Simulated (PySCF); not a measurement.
Isomers of C8H12F2.

All values: PBE0/pcSseg-1 (PySCF) at GFN2-xTB geometries, gas phase, one conformer each.

Question: Rank by dipole moment, lowest first.
A. `[F:1][C@@H:2]1[CH2:3][CH2:4][C@@:5]([F:6])([CH:7]2[CH2:8][CH2:9]2)[CH2:10]1` with C4–C5–C7–C8 -87°, F1–C2–C3–C4 -90°, C2–C3–C4–C5 -38°, C3–C4–C5–F6 149°, C5–C7–C8–C9 -110°
B. `[CH2:1]=[C:2]([CH3:3])[CH:4]1[CH2:5][C@@H:6]([F:7])[C@H:8]([F:9])[CH2:10]1` with C1–C2–C4–C5 -106°, C2–C4–C5–C6 -166°, C4–C5–C6–F7 -89°, C5–C6–C8–F9 115°, C6–C8–C10–C4 -20°
C. `CC(C)(C)C1CC(F)(F)C=1`
D. `[F:1][C@@H:2]1[CH2:3][C@@H:4]([CH:5]2[CH2:6][CH2:7]2)[CH2:8][C@@H:9]1[F:10]` with C3–C4–C5–C6 -154°, F1–C2–C3–C4 -90°, C2–C3–C4–C5 -125°, C4–C5–C6–C7 109°, C3–C4–C8–C9 -22°

Answer: B (1.80 D), A (2.70 D), D (3.13 D), C (3.35 D).

All values together:

```
                               SMILES  μ (D)  HOMO (eV)  LUMO (eV)  lowest IAO charge (e)  highest IAO charge (e)  lowest Hirshfeld charge (e)  highest Hirshfeld charge (e)
                CC(C)(C)C1=CC(F)(F)C1   3.35      -7.76      -0.16             -0.416 (C)              +0.572 (C)                   -0.120 (F)                    +0.176 (C)
          F[C@@H]1CC[C@@](F)(C2CC2)C1   2.70      -8.13       1.06             -0.336 (F)              +0.315 (C)                   -0.123 (F)                    +0.112 (C)
      F[C@@H]1C[C@@H](C2CC2)C[C@@H]1F   3.13      -8.18       1.03             -0.326 (F)              +0.167 (C)                   -0.118 (F)                    +0.054 (C)
C=C(C)[C@@H](C)[C@H]1[C@H](F)[C@@H]1F   2.60      -7.36       0.34             -0.426 (C)              +0.165 (H)                   -0.119 (C)                    +0.055 (H)
         C=C(C)C1C[C@@H](F)[C@H](F)C1   1.80      -7.31       0.31             -0.426 (C)              +0.162 (C)                   -0.120 (F)                    +0.059 (C)
```

Conformers: `[F:1][C@@H:2]1[CH2:3][CH2:4][C@@:5]([F:6])([CH:7]2[CH2:8][CH2:9]2)[CH2:10]1` with C4–C5–C7–C8 -87°, F1–C2–C3–C4 -90°, C2–C3–C4–C5 -38°, C3–C4–C5–F6 149°, C5–C7–C8–C9 -110°; `[F:1][C@@H:2]1[CH2:3][C@@H:4]([CH:5]2[CH2:6][CH2:7]2)[CH2:8][C@@H:9]1[F:10]` with C3–C4–C5–C6 -154°, F1–C2–C3–C4 -90°, C2–C3–C4–C5 -125°, C4–C5–C6–C7 109°, C3–C4–C8–C9 -22°; `[CH2:1]=[C:2]([CH3:3])[C@@H:4]([CH3:5])[C@H:6]1[C@H:7]([F:8])[C@@H:9]1[F:10]` with C1–C2–C4–C5 105°, C2–C4–C6–C7 68°; `[CH2:1]=[C:2]([CH3:3])[CH:4]1[CH2:5][C@@H:6]([F:7])[C@H:8]([F:9])[CH2:10]1` with C1–C2–C4–C5 -106°, C2–C4–C5–C6 -166°, C4–C5–C6–F7 -89°, C5–C6–C8–F9 115°, C6–C8–C10–C4 -20°.

Run times: 5 timed runs behind this (PBE0/pcSseg-1 NMR shielding; inputs of 22 atoms) needed 49 s to 1.7 min of wall time each (median 93 s), on one thread of Arm Neoverse N1 or Arm Neoverse V1. The hosts were shared with other jobs, which can slow a run.
